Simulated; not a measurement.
Results at the PBE0-D4/def2-TZVP geometry: LUMO energy (PBE0/def2-TZVPP) -0.34 eV; LUMO energy (ωB97M-V/def2-TZVPP) 1.41 eV; HOMO energy (B3LYP/def2-TZVPP) -8.00 eV.

Each molecule was computed in one conformer, which needn't be the lowest.

Task: Which molecule gave them?
A. `CO[SiH](O)[SiH](O)O`
B. `O[SiH2]/C=C\[SiH2]O`
C. `Cl[SiH2]O[SiH2]Cl`
D. `CO[SiH2][Si](O)(O)F`

Result: D. The others give `Cl[SiH2]O[SiH2]Cl`: 0.03, 1.79, -8.74; `O[SiH2]/C=C\[SiH2]O`: -1.29, 0.69, -7.75; `CO[SiH](O)[SiH](O)O`: -0.11, 1.53, -7.00.

B3LYP here is the variant with VWN-RPA as its local correlation; programs differ in this.

Wall time of a run on species here: PBE0-D4/def2-TZVP vibrational analysis, 2 min. It ran on 4 threads (processor not recorded). Development build of the program.
